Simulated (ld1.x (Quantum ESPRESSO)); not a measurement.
# Pseudopotential generation for Co (Z = 27): PAW, PBE, scalar-relativistic.

- Element: cobalt (Co)
- Generator: ld1.x (Quantum ESPRESSO) 7.5
- Type: PAW
- Functional: PBE
- Relativity: scalar-relativistic
- Frozen core: [Ar]
- Valence charge: 9
- Reference configuration: 3d7.5 4s1.5 4p0
- Partial waves: 4s (bound): rcut 1.95, rcutus 2.15 bohr; 4s channel at 1.55 Ry: rcut 1.95, rcutus 2.15 bohr; 4p (bound, empty): rcut 4.00, rcutus 4.35 bohr; 4p channel at 0.85 Ry: rcut 4.00, rcutus 4.35 bohr; 3d (bound): rcut 1.15, rcutus 1.50 bohr; 3d channel at 2.05 Ry: rcut 1.15, rcutus 1.50 bohr
- Local potential: all-electron potential smoothed inside 2.95 bohr (lloc = -2)
- Core correction: Bessel-smoothed model core inside 1.10 bohr
- Augmentation charge: GAUSS, radius 1.10 bohr

Q: Does the generator finish with these settings?

A: Yes, a potential is produced and its reference levels are reproduced.

Q: Estimate the cutoffs (Ry, on a coarse ladder) from which the occupation-weighted sum of valence levels, in a spherical-Bessel basis at the reference potential, stays within 10 and 1 mRy of its value at 400 Ry.

A: 50 Ry and 80 Ry.

Q: What does a ghost test show?

A: No extra level below or beside the all-electron valence levels (s, p, d, f tested).

Q: Is the overlap operator S = 1 + Σ q|β⟩⟨β| positive definite (Bessel basis up to 400 Ry)?

A: Yes: its lowest eigenvalue is 0.09 (p channel).

Q: Which valence shell sets the plane-wave cutoff?

A: 3d: its level needs 50 Ry to come within 1 mRy, against 8 Ry for 4s.

Its largest configuration-test error is -25 meV (3d7 4s0 4p0). 2 of 7 tests not solved or not reliable. Not counted: 3d5 4s0 4p0 (solver errors, printed error -363 eV); 3d6 4s0 4p0 (pseudo-atom not self-consistent, printed error -476 eV).

Timing: the run behind this took 4 s of wall time on one thread (processor not recorded).
